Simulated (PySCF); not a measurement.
These 5 structures share the formula C12H27P. Computed with PBE0-D3(BJ)/def2-SVP geometry optimisation, gas phase (PySCF 2.14.0). Energies are electronic, without zero-point or thermal terms, for one conformer each. No frequencies were run at this level. Point groups hold within 0.08 Å.

Question: Rank from lowest to highest electronic energy at this level (kcal/mol).
A. `[CH3:1][CH2:2][CH2:3][CH2:4][P:5]([CH2:6][CH2:7][CH2:8][CH3:9])[CH2:10][CH2:11][CH2:12][CH3:13]` with C1–C2–C3–C4 179°, C2–C3–C4–P5 173°, C3–C4–P5–C6 71°, C4–P5–C6–C7 -96°, P5–C6–C7–C8 -179°
B. `[CH3:1][CH2:2][CH2:3][CH2:4][P:5]([CH2:6][CH:7]([CH3:8])[CH3:9])[C:10]([CH3:11])([CH3:12])[CH3:13]` with C1–C2–C3–C4 179°, C2–C3–C4–P5 -178°, C3–C4–P5–C6 156°, C4–P5–C6–C7 -85°, P5–C6–C7–C8 -68°
C. `P(C(C)(C)C)(C(C)(C)C)C(C)(C)C`
D. `[CH3:1][CH:2]([CH3:3])[CH2:4][P:5]([CH2:6][CH:7]([CH3:8])[CH3:9])[CH2:10][CH:11]([CH3:12])[CH3:13]` with C1–C2–C4–P5 -171°, C2–C4–P5–C6 -176°, C4–P5–C6–C7 80°, P5–C6–C7–C8 -173°, C4–P5–C10–C11 -176°
E. `[CH3:1][CH2:2][C@H:3]([CH3:4])[P:5]([C@@H:6]([CH3:7])[CH2:8][CH3:9])[C@@H:10]([CH3:11])[CH2:12][CH3:13]` with C1–C2–C3–C4 -72°, C2–C3–P5–C6 179°, C3–P5–C6–C7 55°, P5–C6–C8–C9 167°, C3–P5–C10–C11 -18°

Answer: D (0.0), B (2.6), A (3.9), E (6.3), C (17.5).

Neighbours under 2.5 kcal/mol apart (CCCCP(CC(C)C)C(C)(C)C and CCCCP(CCCC)CCCC; CCCCP(CCCC)CCCC and CC[C@H](C)P([C@@H](C)CC)[C@@H](C)CC) can change places with a better method, another conformer or zero-point energy.

```tsv
SMILES	E (Eh)	E rel (kcal/mol)	dipole (D)	point group	A, B, C (MHz)
CC(C)CP(CC(C)C)CC(C)C	-813.79217	0.0	1.11	near C3	510.5, 502.8, 306.1
CCCCP(CC(C)C)C(C)(C)C	-813.78810	2.6	1.17	C1	659.7, 423.2, 299.1
CCCCP(CCCC)CCCC	-813.78594	3.9	1.22	C1	613.8, 295.0, 206.8
CC[C@H](C)P([C@@H](C)CC)[C@@H](C)CC	-813.78217	6.3	1.19	C1	744.2, 495.4, 367.9
CC(C)(C)P(C(C)(C)C)C(C)(C)C	-813.76422	17.5	1.12	C3	723.1, 722.6, 481.6
```

Question: How do the relative energies change in single points at PBE0/pcSseg-1 (no added dispersion term) on the same geometries?

Answer: 
```json
{"SMILES": "CC(C)CP(CC(C)C)CC(C)C", "PBE0-D3(BJ)/def2-SVP (kcal/mol)": "0.0", "PBE0/pcSseg-1 (kcal/mol)": "0.0", "shift": "0.0"}
{"SMILES": "CCCCP(CC(C)C)C(C)(C)C", "PBE0-D3(BJ)/def2-SVP (kcal/mol)": "2.6", "PBE0/pcSseg-1 (kcal/mol)": "2.9", "shift": "+0.3"}
{"SMILES": "CCCCP(CCCC)CCCC", "PBE0-D3(BJ)/def2-SVP (kcal/mol)": "3.9", "PBE0/pcSseg-1 (kcal/mol)": "2.0", "shift": "-1.9"}
{"SMILES": "CC[C@H](C)P([C@@H](C)CC)[C@@H](C)CC", "PBE0-D3(BJ)/def2-SVP (kcal/mol)": "6.3", "PBE0/pcSseg-1 (kcal/mol)": "8.7", "shift": "+2.4"}
{"SMILES": "CC(C)(C)P(C(C)(C)C)C(C)(C)C", "PBE0-D3(BJ)/def2-SVP (kcal/mol)": "17.5", "PBE0/pcSseg-1 (kcal/mol)": "21.3", "shift": "+3.8"}
```

Each column counts from its own lowest isomer. The lowest isomer stays, but the order above it changes; the largest shift is 3.8 kcal/mol.

Wall-clock times with 40 atoms in the input: PBE0/pcSseg-1 NMR shielding (5 runs), 2 to 3.5 min each; PBE0-D3(BJ)/def2-SVP geometry optimisation (5 runs), 6 to 14 min each. They ran on one thread of Arm Neoverse V1 or Intel Xeon 6975P-C. Each time covers all that its run computed. The hosts were shared with other jobs, which can slow a run.
